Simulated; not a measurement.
Reactions of CH₅BF₂OSi (`COB(F)[SiH2]F`).

Program: an electronic-structure code. Geometries: PBE0-D4/def2-TZVP. ΔE: electronic, gas phase. CCSD(T)/CBS is the MP2 limit (def2-TZVPP, def2-QZVPP) plus CCSD(T) − MP2 in def2-TZVPP, frozen cores. This one scheme is used for every species, atoms too. No spin–orbit coupling; open shells (•) take unrestricted orbitals. Spin–orbit coupling would lower the free atoms: a little for B, C, F, O, Si. For Br outer-core shells are correlated without core-valence functions, so the limit isn't a true one: a few kJ/mol of doubt a bond, and 10 to 20 or more in all where bonds break to atoms. Scalar relativity is left out up to krypton. One conformer a species, not always the lowest.

| reaction | CCSD(T)/CBS(def2) (eV) |
| --- | --- |
| `COB(F)[SiH2]F` + `C=C[SiH3]` → `C=C[SiH2][SiH2]F` + `COBF` | -0.24 |
| `COB(F)[SiH2]F` + CH₃NH₂ → `CN[SiH2]F` + `COBF` | -1.11 |
| `COB(F)[SiH2]F` + HBr → `COB(F)Br` + `F[SiH3]` | ? |
| `COB(F)[SiH2]F` + `O=C[SiH2]F` → `O=C[SiH2][SiH2]F` + `COB(F)F` | -0.33 |
| `COB(F)[SiH2]F` + silanol → `F[SiH2]O[SiH3]` + `COBF` | -1.69 |
| `COB(F)[SiH2]F` → B• + C• + 2 F• + 5 H• + O• + Si• | ? |
| `COB(F)[SiH2]F` + `CN[SiH2]Cl` → `CN([SiH2]F)[SiH2]Cl` + `COBF` | -1.10 |
| `COB(F)[SiH2]F` + `C=S` → `F[SiH2]C=S` + `COBF` | -0.36 |
| `COB(F)[SiH2]F` + `BC[SiH2]Cl` → `F[SiH2]C[SiH2]Cl` + `BB(F)OC` | 0.05 |
| `COB(F)[SiH2]F` + CH₄ → `CB(F)[SiH2]F` + CH₃OH | ? |

Q: Fill in the missing values. (Estimate.)

A: Computed: `COB(F)[SiH2]F` + HBr → `COB(F)Br` + `F[SiH3]`: -1.04 eV; `COB(F)[SiH2]F` → B• + C• + 2 F• + 5 H• + O• + Si•: +45.15 eV; `COB(F)[SiH2]F` + CH₄ → `CB(F)[SiH2]F` + CH₃OH: +1.53 eV.

Largest T1 diagnostic: 0.016, for `C=S`.

Wall times of runs on species here (2 to 13 atoms): PBE0-D4/def2-TZVPP single point (24 runs), 0.25 to 7 s each on 2 to 4 threads, plus one NVIDIA H100 GPU for one of the runs; PBE0-D4/def2-TZVP vibrational analysis (20 runs), 1.7 s to 3.4 min each on 2 to 4 threads. They ran on various AMD EPYC, Arm Neoverse and Intel Xeon processors (where recorded). Some hosts and some GPUs were shared, and the program was a development build.
